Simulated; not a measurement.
ZnMe(SeMe) (C₂H₆SeZn), 10 atoms. Hardware: 4 threads of Intel Xeon Platinum 8259CL on a shared host.

The 6-31G sets use Cartesian d functions. Correlated methods freeze 20 core orbitals; core or outer-core shells of Se are correlated, in sets that lack core-valence functions.

(1) How many basis functions does each of these runs have, and roughly what does it cost? revPBE-D4/def2-TZVP, charge 0 singlet, energy, from earlier orbitals; PBE0-D4/def2-TZVP, charge 0 singlet, energy, from earlier orbitals; PBE-QIDH/def2-TZVP, charge 0 singlet, energy, from earlier orbitals; B3LYP-D4/6-31G, charge 0 singlet, energy; PBE0-D4/def2-TZVP, charge 0 triplet at the geometry of the charge 0 singlet, energy; r2SCAN-D4/def2-TZVPD, charge -1 doublet at the geometry of the charge 0 singlet, energy, from earlier orbitals; PBE-D4/def2-TZVPD, charge 0 singlet, energy, from earlier orbitals; r2SCAN-D4/def2-TZVP, charge 0 triplet at the geometry of the charge 0 singlet, energy, from earlier orbitals; r2SCAN-D4/def2-TZVP, charge 1 doublet at the geometry of the charge 0 singlet, energy, from earlier orbitals; B2PLYP/def2-TZVP, charge 0 singlet, energy, from earlier orbitals; r2SCAN-D4/def2-TZVPD, charge 0 singlet, energy, from earlier orbitals; PBE-D4/def2-SVP, charge 0 singlet, energy, from earlier orbitals.

## Answers

(1) Other jobs shared the machine, so times can vary by a factor of up to 3. A dash marks memory too small to be measured apart from the calling script's.

| run | functions | fitting or Cholesky vectors | wall time | peak host memory (GiB) |
| --- | --- | --- | --- | --- |
| PBE-D4/def2-SVP, charge 0 singlet, energy, from earlier orbitals | 121 | 1368 | 1.5 s | – |
| B3LYP-D4/6-31G, charge 0 singlet, energy | 88 | 983 | 2 s | – |
| revPBE-D4/def2-TZVP, charge 0 singlet, energy, from earlier orbitals | 194 | 1471 | 2.3 s | – |
| PBE-D4/def2-TZVPD, charge 0 singlet, energy, from earlier orbitals | 236 | 1541 | 3.5 s | – |
| PBE0-D4/def2-TZVP, charge 0 singlet, energy, from earlier orbitals | 194 | 1577 | 4.2 s | 0.65 |
| r2SCAN-D4/def2-TZVPD, charge 0 singlet, energy, from earlier orbitals | 236 | 1541 | 6 s | – |
| PBE-QIDH/def2-TZVP, charge 0 singlet, energy, from earlier orbitals | 194 | 1435 | 6.5 s | – |
| B2PLYP/def2-TZVP, charge 0 singlet, energy, from earlier orbitals | 194 | 1435 | 7.5 s | – |
| r2SCAN-D4/def2-TZVP, charge 1 doublet at the geometry of the charge 0 singlet, energy, from earlier orbitals | 194 | 1471 | 9 s | – |
| r2SCAN-D4/def2-TZVP, charge 0 triplet at the geometry of the charge 0 singlet, energy, from earlier orbitals | 194 | 1471 | 10 s | – |
| PBE0-D4/def2-TZVP, charge 0 triplet at the geometry of the charge 0 singlet, energy | 194 | 1577 | 11 s | 0.89 |
| r2SCAN-D4/def2-TZVPD, charge -1 doublet at the geometry of the charge 0 singlet, energy, from earlier orbitals | 236 | 1541 | 30 s | 0.59 |
